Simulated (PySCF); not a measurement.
# Computed vibrations of [Ho(OCH3)2]+

[Ho(OCH3)2]+ (singlet in the valence; each metal's 4f electrons, 10 of them, lie in its core potential, out of spins and levels). PySCF 2.14.0, RKS PBE0, Ho lcecp-1-SVP with ECP56, O def2-SVP, C def2-SVP, H def2-SVP; non-relativistic Hamiltonian with scalar-relativistic core potentials where named; density fitting; no spin-orbit coupling. Central differences of gradients.

```xyz
11

Ho    0.0000    0.0000   -0.4389
O     1.6101    0.0000    0.6515
C     2.5875    0.0000    1.6606
H     3.5931    0.0000    1.2119
H     2.4847    0.8939    2.2953
H     2.4847   -0.8939    2.2953
O    -1.6101    0.0000    0.6515
C    -2.5875    0.0000    1.6606
H    -3.5931    0.0000    1.2119
H    -2.4847   -0.8939    2.2953
H    -2.4847    0.8939    2.2953
```

Run from Python with OMP_NUM_THREADS=2. Where DIIS fails, smearing, a level shift and second-order steps follow.
It took 110 s on 2 threads of Arm Neoverse V2, on a shared host.

Question: What are the harmonic wavenumbers and infrared intensities?

Answer: Modes are labelled in C2v; negative numbers are unstable modes, those under 60 cm⁻¹ near the noise; a finer grid moves soft modes by up to 10 cm⁻¹.
```json
{"cm⁻¹": "-38", "km/mol": "–", "symmetry": "a2"}
{"cm⁻¹": "-37", "km/mol": "–", "symmetry": "b2"}
{"cm⁻¹": "58", "km/mol": "0.0", "symmetry": "a1"}
{"cm⁻¹": "172", "km/mol": "23.4", "symmetry": "b1"}
{"cm⁻¹": "187", "km/mol": "0.0", "symmetry": "a2"}
{"cm⁻¹": "224", "km/mol": "74.5", "symmetry": "b2"}
{"cm⁻¹": "259", "km/mol": "32.2", "symmetry": "a1"}
{"cm⁻¹": "501", "km/mol": "99.3", "symmetry": "b1"}
{"cm⁻¹": "503", "km/mol": "6.0", "symmetry": "a1"}
{"cm⁻¹": "1167", "km/mol": "36.8", "symmetry": "b1"}
{"cm⁻¹": "1169", "km/mol": "2.7", "symmetry": "b2"}
{"cm⁻¹": "1169", "km/mol": "12.4", "symmetry": "a1"}
{"cm⁻¹": "1170", "km/mol": "0.0", "symmetry": "a2"}
{"cm⁻¹": "1181", "km/mol": "501.8", "symmetry": "b1"}
{"cm⁻¹": "1216", "km/mol": "209.7", "symmetry": "a1"}
{"cm⁻¹": "1463", "km/mol": "15.4", "symmetry": "b1"}
{"cm⁻¹": "1465", "km/mol": "0.3", "symmetry": "a1"}
{"cm⁻¹": "1466", "km/mol": "2.5", "symmetry": "b1"}
{"cm⁻¹": "1468", "km/mol": "11.6", "symmetry": "a1"}
{"cm⁻¹": "1469", "km/mol": "0.0", "symmetry": "a2"}
{"cm⁻¹": "1469", "km/mol": "23.1", "symmetry": "b2"}
{"cm⁻¹": "3048", "km/mol": "45.5", "symmetry": "b1"}
{"cm⁻¹": "3049", "km/mol": "25.0", "symmetry": "a1"}
{"cm⁻¹": "3154", "km/mol": "18.4", "symmetry": "b2"}
{"cm⁻¹": "3154", "km/mol": "0.0", "symmetry": "a2"}
{"cm⁻¹": "3155", "km/mol": "8.1", "symmetry": "b1"}
{"cm⁻¹": "3155", "km/mol": "8.9", "symmetry": "a1"}
```

Question: Is this a minimum?

Answer: Probably not: 2 unstable, though so soft as to be near the noise; the lowest moves the atoms so:
```
Ho   0.00  0.00  0.00
O    0.00  0.01  0.00
C    0.00  0.01  0.00
H    0.00 -0.39  0.00
H    0.25  0.22 -0.25
H   -0.25  0.22  0.25
O    0.00 -0.01  0.00
C    0.00 -0.01  0.00
H    0.00  0.39  0.00
H   -0.25 -0.22 -0.25
H    0.25 -0.22  0.25
```

An lcecp potential fixes the number of 4f electrons, so in runs with it no electron can move into or out of that shell.
